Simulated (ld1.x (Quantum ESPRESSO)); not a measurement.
Au: TM pseudisation with revPBE, scalar-relativistic reference atom.

gold, norm-conserving Troullier–Martins (Kleinman–Bylander form), made with ld1.x (Quantum ESPRESSO) 7.5 (revPBE, scalar-relativistic). Core [Xe] 4f14, reference 5d10 6s1 6p0. Waves: 6s (bound): rc 1.70 bohr; 6p (bound, empty): rc 4.05 bohr; 5d (bound): rc 1.55 bohr. Local part: all-electron potential smoothed inside 2.85 bohr (lloc = -1). Core correction: none.

All-electron outer shells of the reference configuration (revPBE, scalar-relativistic, ld1.x):

| shell | level (eV) | outermost node (bohr) | outermost maximum (bohr) |
| --- | --- | --- | --- |
| 4f | -81.01 | – | 0.37 |
| 5p | -59.70 | 0.52 | 0.96 |
| 5d | -6.81 | 0.56 | 1.21 |
| 6s | -5.65 | 1.11 | 2.32 |
| 6p | -0.75 | 1.32 | 3.74 |

Results:

| Quantity | Value |
| --- | --- |
| Cutoffs needed | 45 Ry and 80 Ry (the cutoffs (Ry, on a coarse ladder) from which the occupation-weighted sum of valence levels, in a spherical-Bessel basis at the reference potential, stays within 10 and 1 mRy of its value at 400 Ry) |
| Ghost test | no extra level below or beside the all-electron valence levels (s, p, d, f tested) (spherical-Bessel basis up to 400 Ry, 20 bohr box) |
| Largest excitation error | -721 meV (all-electron minus pseudo) for 5d7 6s0 6p0, out of 7 test configurations |

Generation and tests took about 2.3 s on one core of a shared server CPU.
